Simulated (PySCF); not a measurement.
A species of formula C6H11PSi has this rotational fingerprint, computed with PBE0/pcSseg-1 in PySCF (dipole) on a GFN2-xTB geometry, gas phase:

```
Rotational constants : A = 2241, B = 1082, C = 746.9 MHz
Dipole components    : |μa| = 0.28 D, |μb| = 0.93 D, |μc| = 0.64 D
Inertial defect      : -15.88 u·Å²
κ                    : -0.55
```

Question: Which candidate fits, each taken in the one conformer that was computed?
A. `C#C/P=C/[Si](C)(C)C`
B. `Cc1[pH]cc([SiH3])c1C`
C. `[CH:1]#[C:2][P:3]([CH:4]=[CH2:5])[SiH:6]([CH3:7])[CH3:8]` with C2–P3–C4–C5 13°, C2–P3–Si6–C7 -70°
D. `[CH3:1][Si@@H:2]([PH2:3])[C:4]#[C:5][CH:6]1[CH2:7][CH2:8]1` with C1–Si2–P3–H 168° and 75°

Answer: B. It is Cc1[pH]cc([SiH3])c1C, an asymmetric top. The candidates at the same level (rigid rotor, commonest isotopes):

| SMILES | A (MHz) | B (MHz) | C (MHz) | μa (D) | μb (D) | μc (D) | Δ (u·Å²) | point group | rotor |
| --- | --- | --- | --- | --- | --- | --- | --- | --- | --- |
| C#C/P=C/[Si](C)(C)C | 2588 | 668.0 | 641.6 | 0.54 | 1.06 | 0.00 | -164.16 | Cs | near-prolate asymmetric top |
| C[Si@@H](P)C#CC1CC1 | 2756 | 532.8 | 471.5 | 2.39 | 0.35 | 0.50 | -60.12 | C1 | near-prolate asymmetric top |
| C#CP(C=C)[SiH](C)C | 1834 | 1103 | 780.7 | 0.74 | 0.18 | 0.95 | -86.52 | C1 | asymmetric top |
| Cc1[pH]cc([SiH3])c1C | 2241 | 1082 | 746.9 | 0.28 | 0.93 | 0.64 | -15.88 | – | asymmetric top |

`C[Si@@H](P)C#CC1CC1` has B 51 % too low; `C#CP(C=C)[SiH](C)C` has A 18 % too low; `C#C/P=C/[Si](C)(C)C` has B 38 % too low. No structure here is proved a minimum.

Cost: 4 timed runs behind this (PBE0/pcSseg-1 NMR shielding; inputs of 19 atoms) took 46 s to 2.1 min of wall time each, on one thread of various Arm Neoverse and Intel Xeon processors (where recorded). Some hosts were shared with other jobs.
